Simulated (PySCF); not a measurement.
C₃H₅NOSi, SMILES O[Si@@H]1C=CC=N1. Heavy atoms are numbered as in [OH:1][Si@@H:2]1[CH:3]=[CH:4][CH:5]=[N:6]1. Hydrogens are named by the atom that carries them.

The structure is a stationary point at B3LYP-D3(BJ)/def2-SVP. The structure was generated by enumeration; whether it is a known compound was not checked. One conformer was computed; it need not be the lowest.

The numbers are results of PBE/def2-TZVP run with PySCF, not measurements.

Atomic charges (e), one atom of each kind:

| atom | Löwdin | IAO | meta-Löwdin |
|---|---|---|---|
| O1 (OH) | -0.09 | -0.75 | (withheld) |
| Si2 (SiH) | 0.15 | 1.19 | (withheld) |
| C3 (CH) | -0.22 | -0.45 | (withheld) |
| C4 (CH) | -0.17 | -0.18 | -0.14 |
| C5 (CH) | -0.23 | 0.03 | 0.04 |
| N6 | 0.01 | -0.55 | -0.48 |
| H on O1 | 0.18 | 0.37 | 0.35 |
| H on Si2 | -0.02 | -0.12 | (withheld) |
| H on C3 | 0.13 | 0.17 | (withheld) |
| H on C4 | 0.14 | 0.15 | 0.12 |
| H on C5 | 0.13 | 0.14 | 0.11 |

Problem. Complete the blanks. (The exact figures need the calculation; the answer reports its results.)

Solution. 
- O1 (OH), meta-Löwdin: -0.71
- Si2 (SiH), meta-Löwdin: 1.02
- C3 (CH), meta-Löwdin: -0.37
- H on Si2, meta-Löwdin: -0.09
- H on C3, meta-Löwdin: 0.14

Computed Mayer and Wiberg (Löwdin basis) orders of the bonds:
```
bond    Mayer  Wiberg
------  -----  ------
O1–Si2   1.26    1.69
Si2–C3   0.88    1.02
C3–C4    1.87    2.02
C4–C5    1.00    1.22
Si2–N6   1.03    1.19
C5–N6    1.96    2.29
```
